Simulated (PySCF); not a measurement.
These are B3LYP-D3(BJ)/def2-TZVP // B3LYP-D3(BJ)/def2-SVP in PySCF values and carry that method's errors. Isolated molecules, 0 K electronic values unless said otherwise. One relaxed conformer stands for a flexible species; it need not be the lowest. B3LYP has the VWN-RPA correlation part, as in Gaussian. Delta-SCF ions had no search for a lower state. 

Reference species (SMILES): `C[N](C)[Al]([I])[N](C)C` (C–N–Al–I torsion -20°, I–Al–N–C torsion -20°) (neutral, multiplicity 1).

| Property | Result |
|---|---|
| HOMO–LUMO gap | 5.50 eV |
| vertical ionisation energy (Delta-SCF) | 7.76 eV |
| HOMO | -6.04 eV |

After one change: the HOMO–LUMO gap drops by 0.26 eV; the vertical ionisation energy (Delta-SCF) rises by 1.52 eV; the HOMO falls by 1.43 eV.

Q: Which change was made? The new species is one of these.
A) `C[N](C)[Al]([I])[I]` (C–N–Al–I torsion 0°)
B) `C[N](C)[Al]([N](C)C)[N](C)C`
C) `[I][Al]([I])[I]`

A: C, `[I][Al]([I])[I]`
